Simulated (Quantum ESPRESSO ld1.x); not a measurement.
U XVIII, configuration [Xe] 4f14 5d7.

Calculated with ld1.x of Quantum ESPRESSO 7.5: scalar-relativistic Kohn-Sham, LDA (Slater exchange, Perdew-Zunger correlation), spin-polarised, spherical densities, point nucleus; open shells are filled with parallel spins first.

Energy parts (hartree):
total: -27874.679
kinetic: 32832.453
electron-nucleus: -69716.154
Hartree: 9454.620
exchange-correlation: -445.598

Orbitals (lengths in bohr, moments of r in powers of bohr; <r^-3> diverges for s and p1/2; r(90%) holds 90 % of the orbital's charge):
| orbital | occ. | eigenvalue (hartree) | <r> | <r^2> | r(90%) | <r^-3> |
|---|---|---|---|---|---|---|
| 1s up | 1 | -4276.04 | 0.01364 | 0.0002615 | 0.0253 | - |
| 1s down | 1 | -4276.04 | 0.01364 | 0.0002615 | 0.0253 | - |
| 2s up | 1 | -809.438 | 0.05730 | 0.003908 | 0.0895 | - |
| 2s down | 1 | -809.412 | 0.05730 | 0.003908 | 0.0895 | - |
| 2p up | 3 | -674.337 | 0.05341 | 0.003498 | 0.0874 | 47500 |
| 2p down | 3 | -674.314 | 0.05341 | 0.003498 | 0.0874 | 47510 |
| 3s up | 1 | -213.327 | 0.1478 | 0.02504 | 0.217 | - |
| 3s down | 1 | -213.312 | 0.1478 | 0.02503 | 0.217 | - |
| 3p up | 3 | -175.844 | 0.1521 | 0.02686 | 0.228 | 11530 |
| 3p down | 3 | -175.828 | 0.1521 | 0.02686 | 0.228 | 11530 |
| 3d up | 5 | -143.417 | 0.1383 | 0.02235 | 0.214 | 1281 |
| 3d down | 5 | -143.396 | 0.1383 | 0.02235 | 0.214 | 1281 |
| 4s up | 1 | -63.1218 | 0.3198 | 0.1154 | 0.457 | - |
| 4s down | 1 | -63.0961 | 0.3198 | 0.1154 | 0.457 | - |
| 4p up | 3 | -50.8560 | 0.3444 | 0.1346 | 0.497 | 3046 |
| 4p down | 3 | -50.8302 | 0.3444 | 0.1346 | 0.497 | 3046 |
| 4d up | 5 | -38.5586 | 0.3569 | 0.1465 | 0.528 | 309.1 |
| 4d down | 5 | -38.5288 | 0.3568 | 0.1463 | 0.527 | 309.2 |
| 4f up | 7 | -25.5294 | 0.3519 | 0.1447 | 0.544 | 69.38 |
| 4f down | 7 | -25.4978 | 0.3515 | 0.1443 | 0.543 | 69.47 |
| 5s up | 1 | -22.7995 | 0.6531 | 0.4755 | 0.917 | - |
| 5s down | 1 | -22.6915 | 0.6522 | 0.4744 | 0.916 | - |
| 5p up | 3 | -18.8345 | 0.7241 | 0.5859 | 1.02 | 785.8 |
| 5p down | 3 | -18.7149 | 0.7235 | 0.5852 | 1.02 | 789.0 |
| 5d up | 5 | -14.5748 | 0.8127 | 0.7422 | 1.16 | 71.65 |
| 5d down | 2 | -14.4521 | 0.8131 | 0.7433 | 1.16 | 71.70 |

The highest occupied level is 5d down at -393.26 eV. For comparison, the ionisation energy in NIST's Atomic Spectra Database is 402 eV (theoretical). In exact Kohn-Sham theory the highest level is minus the ionisation energy; the functional's error, spin-orbit coupling or QED terms that a run lacks, the filling of open shells and the uncertainty of a tabulated value can all part the two. The density falls to 0.001 e/bohr^3 at r = 1.89 bohr. Spin moment in Bohr magnetons: 3.

Beside tabulated values, note that scalar-relativistic runs lack spin-orbit coupling.

Cost: the calculation behind this took 0.9 s of wall time on one thread (processor not recorded).
